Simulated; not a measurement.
Cost and result for the atomization energy of C2H2ClSi, SMILES `C#C[SiH]Cl` radical (6 atoms, 5 bonds).

Total charge 0; spin multiplicity 2. All single points use the PBE0-D4/def2-TZVP geometry. Program: an electronic-structure code. All runs use 2 threads of a server CPU on a shared host. Times are those of one run each, without the atoms' runs, and a repeat can differ threefold. Electronic energies, without spin–orbit coupling; frozen cores. CCSD(T)/CBS adds CCSD(T) − MP2 in def2-TZVPP to the MP2 limit, and its time is that of the two runs behind it. T1 = 0.024; ⟨S²⟩ of the reference is 0.83. B3LYP takes the VWN-RPA correlation (the form of Gaussian; ORCA's B3LYP/G). HSE06 is the plane-wave form, built on full-range PBE exchange.

CCSD(T)/CBS is a level of theory with its own doubt, some kJ/mol a heavy atom from the limit and from the frozen cores, so smaller differences don't rank the functionals.

| level | functions | wall time |
| --- | --- | --- |
| BLYP-D4/def2-TZVPP | 174 | 6 s |
| PBE0-D4/def2-TZVPP | 174 | 8.5 s |
| HSE06-D4/def2-TZVPP | 174 | 9.5 s |
| BHLYP-D4/def2-TZVPP | 174 | 9.5 s |
| CCSD(T)/def2-SVP | 74 | 9.5 s |
| B3LYP-D4/def2-TZVPP (with forces) | 174 | 11 s |
| B2PLYP/def2-TZVPP | 174 | 12 s |
| PBE-QIDH/def2-TZVPP | 174 | 12 s |
| ωB97X-V/def2-TZVPP | 174 | 23 s |
| B97M-V/def2-TZVPP | 174 | 24 s |
| MP2/def2-QZVPP | 314 | 67 s |
| CCSD(T)/def2-TZVPP | 174 | 3.6 min |
| CCSD(T)/CBS(def2) | – | 4.7 min |

Q: What atomization energy does each give, and how far from CCSD(T)/CBS? (Estimate.)

A: Computed: 
```
                            level  atomization (kcal/mol)  difference from CCSD(T)/CBS  per bond
               BLYP-D4/def2-TZVPP                   543.8                          2.7       0.5
               PBE0-D4/def2-TZVPP                   547.5                          6.4       1.3
              HSE06-D4/def2-TZVPP                   548.0                          6.9       1.4
              BHLYP-D4/def2-TZVPP                   523.4                        -17.7      -3.5
                 CCSD(T)/def2-SVP                   506.7                        -34.4      -6.9
B3LYP-D4/def2-TZVPP (with forces)                   541.7                          0.6       0.1
                B2PLYP/def2-TZVPP                   537.8                         -3.3      -0.7
              PBE-QIDH/def2-TZVPP                   542.6                          1.5       0.3
               ωB97X-V/def2-TZVPP                   541.8                          0.7       0.1
                B97M-V/def2-TZVPP                   547.5                          6.4       1.3
                   MP2/def2-QZVPP                   550.3                          9.2       1.8
               CCSD(T)/def2-TZVPP                   524.8                        -16.3      -3.3
                CCSD(T)/CBS(def2)                   541.1                          0.0       0.0
```

In def2-TZVPP, CCSD(T) changes the Hartree–Fock value by +127.7 kcal/mol (the triples alone add +11.6 kcal/mol) and MP2 changes it by +143.4 kcal/mol; breaking electron pairs costs correlation energy, which Hartree–Fock lacks. The D4 term adds +5.6 kcal/mol with B3LYP and +2.9 kcal/mol with PBE0; it sums over pairs of atoms, weighted by their polarisabilities, and B3LYP, whose exchange is more repulsive, gets the larger term. From BLYP to BHLYP (50 % exact exchange), in def2-TZVPP and without D4, the atomization energy moves by −17.5 kcal/mol: exact exchange takes away binding that semilocal exchange gives to molecules.
